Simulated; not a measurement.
Reaction (substitution at a C–C bond): `BCC(F)Br` + HCl → `FC(Cl)Br` + `BC`

Computed with an electronic-structure code on PBE0-D4/def2-TZVP structures; ΔE is electronic, products minus reactants. CBS: MP2 limit from def2 TZ/QZ plus the TZ coupled-cluster correction, frozen cores. This one scheme is used for every species. Functionals use def2-TZVPP. B3LYP here is the variant with VWN-RPA as its local correlation; programs differ in this. For Br outer-core shells are correlated without core-valence functions, which leaves a few kJ/mol of doubt a bond. Scalar relativity is left out up to krypton. Each species was taken in one conformer, which may not be the lowest.

`BCC(F)Br`:

Cartesian coordinates in Å:
```
B 0.670 -0.980 0.960
C -0.038 0.316 0.461
C -0.379 0.327 -0.999
F -1.291 -0.646 -1.271
Br -1.137 2.041 -1.567
H 1.146 -1.766 0.195
H 0.790 -1.161 2.136
H 0.675 1.128 0.673
H -0.921 0.563 1.060
H 0.484 0.177 -1.648
```

HCl:

Z-matrix (Å, degrees):
```
Cl
H 1 1.279
```

`FC(Cl)Br`:

```xyz
5

F     1.089    0.781   -0.399
C     0.130   -0.049    0.031
Cl   -0.601    0.593    1.489
Br   -1.174   -0.302   -1.375
H     0.556   -1.024    0.253
```

`BC`:

Z-matrix (Å, degrees):
```
C
B 1 1.548
H 1 1.091 2 115.2
H 1 1.105 2 103.3 3 -114.8
H 1 1.091 2 115.2 3 130.4
H 2 1.199 1 120.9 3 -157.0
H 2 1.199 1 120.9 3 26.7
```

```csv
level,ΔE (kcal/mol),difference from CCSD(T)/CBS
PBE0-D4,10.3,-1.5
B3LYP-D4,10.0,-1.8
ωB97M-V,10.7,-1.1
B2PLYP,10.3,-1.5
r2SCAN,9.6,-2.2
HF/def2-TZVPP,12.6,0.8
MP2/def2-TZVPP,11.9,0.1
CCSD(T)/def2-TZVPP,12.3,0.5
MP2/CBS(def2),11.4,-0.4
CCSD/CBS(def2),12.2,0.4
CCSD(T)/CBS,11.8,0
```

Largest T1 diagnostic among the species: 0.010.

From PBE to PBE0 (25 % exact exchange), in def2-TZVPP and without D4, ΔE moves by +1.8 kcal/mol. The D4 term adds +0.8 kcal/mol with B3LYP and +0.5 kcal/mol with PBE0; it sums over pairs of atoms, weighted by their polarisabilities, and B3LYP, whose exchange is more repulsive, gets the larger term.

CCSD(T)/CBS has its own doubt, a few kJ/mol and more with outer-core shells, so smaller differences from it don't rank the levels.

Wall times of runs on species here (2 to 10 atoms): PBE0-D4/def2-TZVPP single point (4 runs), 0.2 to 2.7 s each on 2 to 4 threads; B3LYP-D4/def2-TZVPP single point (4 runs), 0.25 to 4.1 s each on 2 to 4 threads; B97M-V/def2-TZVPP single point (3 runs), 0.7 to 6.5 s each on 2 threads; PBE0-D4/def2-TZVP relaxation (4 runs), 0.65 to 47 s each on 2 to 4 threads; CCSD(T)/def2-TZVPP single point (4 runs), 0.25 s to 3.4 min each on 2 to 4 threads; PBE0-D4/def2-TZVP vibrational analysis (3 runs), 1.5 to 66 s each on 2 threads. The processor was Arm Neoverse V2 (where recorded). Some hosts were shared with other jobs. The program was a development build.
